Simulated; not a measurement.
Values are calculated unless marked as measured or tabulated.
Charge is removed step by step from the 4f7/2 level of U, starting from [Xe] 4f(5/2: 6, 7/2: 8) 5d10 5f3 6s2 6p6 6d1 7s2. Code: a radial shooting solver on a logarithmic mesh with Libxc functionals. Model: Dirac Kohn-Sham, PBE, spin-unpolarised, spherical densities, finite nucleus; open shells fill j = l - 1/2 first; Fermi nuclear charge, rms radius 5.8571 fm.

| removed (e) | E - E(0) (eV) | eigenvalue (eV) | E minus straight line (eV) |
|---|---|---|---|
| 0 | 0.000 | -365.61 | 0.000 |
| 0.1 | 36.725 | -368.90 | -1.542 |
| 0.2 | 73.782 | -372.25 | -2.751 |
| 0.3 | 111.18 | -375.63 | -3.625 |
| 0.4 | 148.91 | -379.06 | -4.157 |
| 0.5 | 186.99 | -382.52 | -4.345 |
| 0.6 | 225.42 | -386.02 | -4.186 |
| 0.7 | 264.19 | -389.55 | -3.674 |
| 0.8 | 303.33 | -393.11 | -2.808 |
| 0.9 | 342.82 | -396.71 | -1.585 |
| 1 | 382.67 | -400.33 | 0.000 |

Removing the whole electron costs 382.67 eV by Delta-SCF, against 365.61 eV from minus the eigenvalue at the starting occupation. Slater's transition state (half an electron removed) gives 382.52 eV. Integrating minus the eigenvalue over the occupation (Janak's theorem) gives 382.67 eV. The mean slope of the eigenvalue, de/dn, is 34.7 eV per electron.

Timing: 11 timed runs behind this took 0.27 to 0.29 s of wall time each (median 0.28 s), on one thread (processor not recorded).
